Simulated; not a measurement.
Al(CNMe)H3 (C₂H₆AlN), 10 atoms. Hardware: 4 threads of Arm Neoverse V1 on a shared host.

Correlated methods freeze 8 core orbitals.

(1) How many basis functions does each of these runs have, and roughly what does it cost? HF/def2-TZVP, charge 0 singlet, energy, from earlier orbitals; r2SCAN0-D4/def2-TZVP, charge 0 singlet, energy, from earlier orbitals; PBE-D4/def2-TZVP, charge 0 singlet, energy, from earlier orbitals; PBE0-D4/def2-TZVP, charge 1 doublet, energy, from earlier orbitals; r2SCAN-D4/def2-TZVP, charge 0 singlet, energy, from earlier orbitals; r2SCAN-D4/def2-TZVP, charge 0 triplet at the geometry of the charge 0 singlet, energy, from earlier orbitals; CCSD(T)/def2-TZVPP, charge 0 singlet, energy, from earlier orbitals; PBE0-D4/def2-SVP, charge 1 doublet at the geometry of the charge 0 singlet, energy with a search over starts; PBE-D4/def2-SVP, charge 0 singlet, energy, from earlier orbitals; PBE0-D4/def2-SVP, charge 0 singlet, energy, from earlier orbitals; HF/STO-3G, charge 0 singlet, energy; r2SCANh-D4/def2-TZVP, charge 0 singlet, energy, from earlier orbitals.

Results:

(1) Other jobs shared the machine, so times can vary by a factor of up to 3. A dash marks memory too small to be measured apart from the calling script's.

| run | functions | fitting or Cholesky vectors | wall time | peak host memory (GiB) |
| --- | --- | --- | --- | --- |
| HF/STO-3G, charge 0 singlet, energy | 30 | 381 | 0.1 s | – |
| PBE-D4/def2-SVP, charge 0 singlet, energy, from earlier orbitals | 90 | 1029 | 0.65 s | – |
| HF/def2-TZVP, charge 0 singlet, energy, from earlier orbitals | 166 | 1229 | 0.7 s | – |
| PBE0-D4/def2-SVP, charge 0 singlet, energy, from earlier orbitals | 90 | 1062 | 0.75 s | – |
| PBE-D4/def2-TZVP, charge 0 singlet, energy, from earlier orbitals | 166 | 1038 | 1.2 s | – |
| r2SCAN-D4/def2-TZVP, charge 0 singlet, energy, from earlier orbitals | 166 | 1038 | 2.6 s | – |
| PBE0-D4/def2-TZVP, charge 1 doublet, energy, from earlier orbitals | 166 | 1058 | 2.8 s | – |
| r2SCAN0-D4/def2-TZVP, charge 0 singlet, energy, from earlier orbitals | 166 | 1058 | 2.9 s | – |
| r2SCANh-D4/def2-TZVP, charge 0 singlet, energy, from earlier orbitals | 166 | 1038 | 3 s | – |
| PBE0-D4/def2-SVP, charge 1 doublet at the geometry of the charge 0 singlet, energy with a search over starts | 90 | 908 | 7 s | – |
| r2SCAN-D4/def2-TZVP, charge 0 triplet at the geometry of the charge 0 singlet, energy, from earlier orbitals | 166 | 1038 | 13 s | – |
| CCSD(T)/def2-TZVPP, charge 0 singlet, energy, from earlier orbitals | 219 | 1279 | 53 s | 3.3 |
